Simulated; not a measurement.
Reaction (ligand exchange at the Se–Si bond): `CO[Si](Cl)(Cl)[SeH]` + `OPO` → `OP(O)[SeH]` + `CO[SiH](Cl)Cl`

Gas-phase electronic energies from the program, PBE0-D4/def2-TZVP geometries. CBS: MP2 limit from def2 TZ/QZ plus the TZ coupled-cluster correction, frozen cores. Functionals use def2-TZVPP. For Se outer-core shells are correlated without core-valence functions, which leaves a few kJ/mol of doubt a bond. Scalar relativity is left out up to krypton. Each species was taken in one conformer, which may not be the lowest.

| species | ωB97M-V energy (Eh) |
| --- | --- |
| `CO[Si](Cl)(Cl)[SeH]` | -3727.21276 |
| `OPO` | -493.65574 |
| `OP(O)[SeH]` | -2895.10229 |
| `CO[SiH](Cl)Cl` | -1325.75574 |

**Question.** Work out ΔE.

**Answer.** ΔE = (-2895.10229) + (-1325.75574) − (-3727.21276) − (-493.65574) = 0.01047 Eh = +0.28 eV. CCSD(T)/CBS gives +0.31 eV.

Largest T1 diagnostic among the species: 0.013.

From PBE to PBE0 (25 % exact exchange), in def2-TZVPP and without D4, ΔE moves by +0.07 eV. The D4 term adds +0.05 eV with B3LYP and +0.03 eV with PBE0; it sums over pairs of atoms, weighted by their polarisabilities, and B3LYP, whose exchange is more repulsive, gets the larger term.

B3LYP here is the variant with VWN-RPA as its local correlation; programs differ in this.

Wall times of runs on species here (6 to 10 atoms): PBE0-D4/def2-TZVPP single point (4 runs), 1.1 to 5.5 s each on 2 to 4 threads, plus one NVIDIA H100 GPU for one of the runs; PBE0-D4/def2-TZVP vibrational analysis (3 runs), 31 s to 2.3 min each on 2 to 4 threads. They ran on various AMD EPYC, Arm Neoverse and Intel Xeon processors. The hosts and some GPUs were shared, and the program was a development build.
